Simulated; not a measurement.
Worked example: C3H10BN + Cu(NH2)(NH3) → C2H9BN2 + Cu(CH3)(NH3)

Species: C3H10BN `CBN(C)C`, singlet; Cu(NH2)(NH3), singlet; C2H9BN2 `CN(C)BN`, singlet; Cu(CH3)(NH3), singlet. The partners trade CH3 for NH2: B–CH3 and Cu–NH2 bonds give way to B–NH2 and Cu–CH3.

Shapes, held fixed at every level: PBE0-D4/def2-TZVP. Flexible molecules stand in one conformer, not always the lowest. Programs: an electronic-structure code. Electronic energies: no zero-point or thermal term.

At wB97X-V/def2-TZVPP; 1 Eh = 2625.50 kJ/mol:

| species | energy (Eh) |
| --- | --- |
| C3H10BN | -199.993551 |
| Cu(NH2)(NH3) | -1752.919235 |
| C2H9BN2 | -216.074874 |
| Cu(CH3)(NH3) | -1736.861119 |

**Question.** Work out ΔE of the reaction at this level.

**Answer.** 
1. Products less reactants: (-216.074874) + (-1736.861119) − [(-199.993551) + (-1752.919235)] = -0.023207 Eh = -60.9 kJ/mol.

Other levels give -68.7 (SPW92/def2-TZVPP) to -63.4 kJ/mol (r2SCAN-D4/def2-TZVPP). No measured value is set beside it here.

Cost: 31 timed runs behind this (inputs of 8 to 15 atoms) took 0.9 s to 3 min of wall time each (median 4.8 s), on 2 to 4 threads of Arm Neoverse V2 (where recorded), plus one NVIDIA H100 GPU for one of the runs. Some hosts and some GPUs were shared with other jobs. The program was a development build.
